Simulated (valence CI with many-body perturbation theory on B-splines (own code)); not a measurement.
## No20+: electric-dipole lines

Computed by relativistic CI+MBPT: four valence electrons over a frozen Dirac-Fock core [Xe] 4f14 5d10, a basis of 7 s, 7 p, 7 d, 7 f, 4 g, 2 h functions for each j, with the one-electron correlation potential Σ1, the two-electron term Σ2, the three-electron term Σ3, Breit, model QED; selected CI, second order for the rest, scaled by the run's own slope (own B-spline code, finite nucleus).

No measured levels were compared; by estimate terms of the open shell hold to a few per cent of their energy, and close levels can change places; configurations with another count of f electrons can be misplaced by thousands of cm⁻¹.

Lines 1 to 50 of 539 in falling wavelength, among levels below 416950 cm⁻¹, chosen from the strongest by gf and those to the six lowest levels. Wavelengths and rates use the calculated energies, so an error of 2000 cm⁻¹ moves a line at 91.61 nm by 1.8 % and its rate by three times that or more. Electric multipoles are in the length gauge, E1 and E2 with the static RPA response of the core. Weak lines are less certain than strong ones. Lines between different terms over intervals too small for the method are left out, as are lines whose strength nearly cancels. Where a level lies close to another of its J and parity, the split of strength between their lines is uncertain. The highest levels of a list are the least certain.

Levels are named by their leading jj configuration (3d3/2^4 stands for four electrons in 3d with j = 3/2), which in mixed levels can hold well under half, so a name can repeat and another be missing. Letters in brackets count levels of one name in rising energy.

| λ vac (nm) | Upper | Lower | A (s⁻¹) | S (a.u.) |
| --- | --- | --- | --- | --- |
| 91.61 | (5f5/2^3 6s) J=5 | (5f5/2 5f7/2 6s^2) J=4 | 3.31e+05 | 1.38e-03 |
| 86.41 | (5f5/2^3 6s) J=5 | (5f5/2 5f7/2 6s^2) J=5 | 2.16e+05 | 7.55e-04 |
| 84.11 | (5f5/2^2 5f7/2^2) J=4 [b] | (5f5/2 5f7/2^2 6s) J=4 [h] | 1.84e+06 | 4.86e-03 |
| 81.97 | (5f5/2^3 5f7/2) J=5 [b] | (5f5/2 5f7/2^2 6s) J=5 [d] | 9.14e+05 | 2.73e-03 |
| 81.71 | (5f5/2^2 5f7/2^2) J=6 [b] | (5f7/2^3 6s) J=5 [b] | 9.77e+05 | 3.42e-03 |
| 79.79 | (5f5/2^3 6s) J=2 [a] | (5f5/2 5f7/2 6s^2) J=3 | 3.50e+05 | 4.39e-04 |
| 79.57 | (5f5/2^2 5f7/2^2) J=8 [a] | (5f5/2 5f7/2^2 6s) J=8 [b] | 6.92e+05 | 2.93e-03 |
| 78.47 | (5f5/2 5f7/2 6s 6p1/2) J=4 [a] | (5f7/2 6s^2 6p1/2) J=3 | 1.44e+06 | 3.10e-03 |
| 78.38 | (5f5/2^2 5f7/2^2) J=4 [b] | (5f5/2 5f7/2^2 6s) J=5 [e] | 1.38e+06 | 2.96e-03 |
| 77.86 | (5f5/2^2 5f7/2^2) J=5 [c] | (5f5/2 5f7/2^2 6s) J=5 [e] | 1.15e+06 | 2.95e-03 |
| 75.50 | (5f5/2^2 5f7/2^2) J=6 [b] | (5f7/2^3 6s) J=6 | 1.03e+06 | 2.84e-03 |
| 74.45 | (5f5/2^2 5f7/2 6s) J=7 [c] | (5f7/2^2 6s^2) J=6 | 3.28e+06 | 1.00e-02 |
| 74.44 | (5f5/2^2 5f7/2^2) J=8 [b] | (5f7/2^3 6s) J=7 | 1.38e+06 | 4.76e-03 |
| 74.26 | (5f5/2^2 5f7/2 6s) J=5 [a] | (5f5/2 5f7/2 6s^2) J=4 | 1.41e+06 | 3.14e-03 |
| 73.96 | (5f5/2^2 5f7/2 6s) J=6 [a] | (5f5/2 5f7/2 6s^2) J=5 | 1.84e+05 | 4.77e-04 |
| 73.77 | (5f5/2^3 6s) J=4 | (5f5/2^2 6s^2) J=4 | 5.39e+05 | 9.61e-04 |
| 73.54 | (5f5/2^2 5f7/2 6s) J=5 [d] | (5f7/2^2 6s^2) J=6 | 1.33e+06 | 2.86e-03 |
| 71.74 | (5f5/2^3 5f7/2) J=8 | (5f5/2^2 5f7/2 6s) J=8 [b] | 1.81e+06 | 5.61e-03 |
| 71.64 | (5f5/2^2 5f7/2^2) J=4 [c] | (5f5/2 5f7/2^2 6s) J=5 [e] | 3.14e+06 | 5.13e-03 |
| 71.39 | (5f7/2^3 6s) J=4 [b] | (5f7/2 6s^2 6p1/2) J=3 | 1.60e+06 | 2.58e-03 |
| 71.30 | (5f5/2^2 6s 6p1/2) J=3 [a] | (5f5/2 6s^2 6p1/2) J=2 | 1.97e+06 | 2.47e-03 |
| 70.76 | (5f5/2^2 5f7/2^2) J=6 [a] | (5f5/2 5f7/2^2 6s) J=5 [b] | 1.14e+06 | 2.59e-03 |
| 70.51 | (5f5/2^2 5f7/2 6s) J=4 [a] | (5f5/2 5f7/2 6s^2) J=3 | 1.17e+06 | 1.82e-03 |
| 70.39 | (5f5/2^2 5f7/2 6s) J=4 [a] | (5f5/2 5f7/2 6s^2) J=4 | 3.06e+05 | 4.74e-04 |
| 70.07 | (5f5/2^3 5f7/2) J=3 [a] | (5f5/2^2 5f7/2 6s) J=3 [d] | 5.18e+06 | 6.15e-03 |
| 69.36 | (5f5/2^2 5f7/2 6s) J=3 [c] | (5f5/2 5f7/2 6s^2) J=2 | 2.09e+06 | 2.41e-03 |
| 69.08 | (5f5/2^3 6s) J=5 | (5f5/2^2 6s^2) J=4 | 2.95e+05 | 5.29e-04 |
| 68.93 | (5f5/2^2 5f7/2^2) J=4 [d] | (5f5/2 5f7/2^2 6s) J=3 [e] | 4.31e+06 | 6.28e-03 |
| 68.48 | (5f7/2^3 6s) J=3 [c] | (5f7/2 6s^2 6p1/2) J=4 | 2.72e+06 | 3.02e-03 |
| 68.35 | (5f5/2^3 6s) J=1 | (5f5/2^2 6s^2) J=2 | 6.67e+06 | 3.15e-03 |
| 68.34 | (5f5/2^2 5f7/2^2) J=5 [d] | (5f7/2^3 6s) J=6 | 1.79e+06 | 3.11e-03 |
| 68.26 | (5f5/2 5f7/2^2 6s) J=6 [b] | (5f7/2^2 6s^2) J=6 | 1.60e+06 | 3.27e-03 |
| 68.24 | (5f5/2^2 5f7/2^2) J=9 | (5f5/2 5f7/2^2 6s) J=8 [a] | 1.85e+06 | 5.51e-03 |
| 68.20 | (5f5/2^2 5f7/2 6s) J=1 [a] | (5f5/2^2 6s^2) J=0 | 7.49e+05 | 3.52e-04 |
| 68.14 | (5f5/2^2 5f7/2^2) J=8 [b] | (5f5/2 5f7/2^2 6s) J=8 [a] | 2.48e+06 | 6.58e-03 |
| 68.07 | (5f5/2^2 5f7/2 6s) J=5 [b] | (5f5/2 5f7/2 6s^2) J=4 | 8.44e+05 | 1.45e-03 |
| 67.98 | (5f5/2 5f7/2 6s 6p1/2) J=4 [c] | (5f7/2 6s^2 6p1/2) J=4 | 1.83e+06 | 2.55e-03 |
| 67.78 | (5f5/2 5f7/2^3) J=6 | (5f7/2^3 6s) J=5 [b] | 1.52e+06 | 3.05e-03 |
| 67.34 | (5f5/2^3 5f7/2) J=4 [c] | (5f5/2 5f7/2^2 6s) J=5 [c] | 3.86e+06 | 5.23e-03 |
| 66.88 | (5f5/2 5f7/2^3) J=8 | (5f7/2^3 6s) J=7 | 1.20e+06 | 3.00e-03 |
| 66.71 | (5f5/2^2 5f7/2^2) J=8 [a] | (5f5/2 5f7/2^2 6s) J=7 [a] | 1.04e+06 | 2.58e-03 |
| 66.58 | (5f5/2^3 6s) J=2 [a] | (5f5/2^2 6s^2) J=2 | 4.24e+06 | 3.09e-03 |
| 66.31 | (5f5/2^3 5f7/2) J=4 [a] | (5f5/2^2 5f7/2 6s) J=3 [b] | 1.97e+06 | 2.56e-03 |
| 66.30 | (5f5/2^2 5f7/2^2) J=9 | (5f5/2 5f7/2^2 6s) J=9 | 2.36e+06 | 6.44e-03 |
| 66.27 | (5f5/2^2 6s 6p1/2) J=2 [b] | (5f5/2 6s^2 6p1/2) J=2 | 8.97e+06 | 6.44e-03 |
| 66.20 | (5f5/2^2 5f7/2^2) J=8 [b] | (5f5/2 5f7/2^2 6s) J=9 | 1.55e+06 | 3.78e-03 |
| 66.14 | (5f5/2 5f7/2 6s 6p1/2) J=4 [d] | (5f7/2 6s^2 6p1/2) J=4 | 3.51e+06 | 4.52e-03 |
| 66.00 | (5f5/2^2 5f7/2 6s) J=6 [c] | (5f5/2 5f7/2 6s^2) J=6 | 4.52e+06 | 8.34e-03 |
| 65.94 | (5f5/2^2 6s 6p1/2) J=3 [a] | (5f5/2 6s^2 6p1/2) J=3 | 4.56e+06 | 4.52e-03 |
| 65.93 | (5f5/2^3 5f7/2) J=3 [b] | (5f5/2^2 5f7/2 6s) J=2 [c] | 3.42e+06 | 3.39e-03 |

The calculation behind this needed 5.4 min on one thread of Intel Xeon at 2.3 GHz. The host was shared with other jobs, which can slow a run.
